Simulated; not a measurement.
Species: As II. Configuration: [Ar] 3d10 4s2 4p2. Method: scalar-relativistic Kohn-Sham, SOGGA, spin-polarised, spherical densities, finite nucleus; open shells are filled with parallel spins first; Fermi nuclear charge, rms radius 4.0968 fm; computed with a radial shooting solver on a logarithmic mesh with Libxc functionals.

Normalised radial functions P(r) = r R(r), r in bohr:

r	3p up
0.003	0.0041
0.003437	0.0053
0.003937	0.0068
0.004511	0.0087
0.005168	0.0112
0.005921	0.0143
0.006784	0.0183
0.007772	0.0235
0.008904	0.0300
0.0102	0.0382
0.01169	0.0486
0.01328	0.0607
0.01522	0.0767
0.01744	0.0965
0.01998	0.1208
0.02289	0.1503
0.02622	0.1859
0.03004	0.2280
0.03442	0.2771
0.03943	0.3332
0.04517	0.3959
0.05176	0.4636
0.0593	0.5340
0.06793	0.6029
0.07783	0.6647
0.08917	0.7122
0.1022	0.7362
0.117	0.7267
0.1341	0.6737
0.1536	0.5685
0.176	0.4062
0.2017	0.1874
0.231	-0.0793
0.2647	-0.3771
0.3032	-0.6811
0.3474	-0.9611
0.398	-1.1859
0.456	-1.3295
0.5225	-1.3771
0.5986	-1.3283
0.6858	-1.1977
0.7857	-1.0103
0.9001	-0.7963
1.023	-0.5966
1.172	-0.4080
1.343	-0.2575
1.538	-0.1488
1.763	-0.0779
2.019	-0.0365
2.314	-0.0151
2.651	-0.0054
3.037	-0.0016
3.479	-0.0004
3.986	-0.0001
4.567	0.0000
5.232	0.0000
5.994	0.0000
6.867	0.0000
7.868	0.0000

3p up: eigenvalue -143.07 eV, 1 radial node at r = 0.222 bohr, <r> = 0.618 bohr, 90 % of the charge inside 0.948 bohr.

Cost: the calculation behind this took 0.18 s on one thread (processor not recorded).
